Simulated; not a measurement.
Results of a calculation; reference values are marked as such.
Al2+, configuration [He] 2s2 2p5 3s2 (not the ground configuration).

Level of theory: scalar-relativistic Kohn-Sham, LDA (Slater exchange, Perdew-Zunger correlation), spin-polarised, spherical densities, point nucleus; open shells are filled with parallel spins first (a radial shooting solver on a logarithmic mesh with Libxc functionals).

Energy parts (eV):
| part | energy |
|---|---|
| total | -6480.707 |
| kinetic | 6487.462 |
| electron-nucleus | -15156.593 |
| Hartree | 2631.534 |
| exchange-correlation | -443.110 |

Orbitals (lengths in bohr, moments of r in powers of bohr; <r^-3> diverges for s and p1/2; r(max) is where P^2 peaks; r(90%) holds 90 % of the orbital's charge):
orbital,occ.,eigenvalue (eV),r(90%),<r^-3>,r(max),<r>
1s up,1,-1552.423,0.216,-,0.07864,0.1206
1s down,1,-1550.776,0.215,-,0.07861,0.1205
2s up,1,-146.5867,0.957,-,0.4896,0.6085
2s down,1,-143.9074,0.963,-,0.4911,0.6119
2p up,3,-109.7563,0.955,39.28,0.4152,0.5704
2p down,2,-106.7980,0.966,38.72,0.4174,0.5758
3s up,1,-27.6605,3.00,-,1.759,2.019
3s down,1,-27.4029,3.02,-,1.774,2.034

The highest occupied level is 3s down at -27.403 eV. The density falls to 0.001 e/bohr^3 at r = 3.51 bohr.

Run time: the calculation behind this took 0.09 s on one thread (processor not recorded).
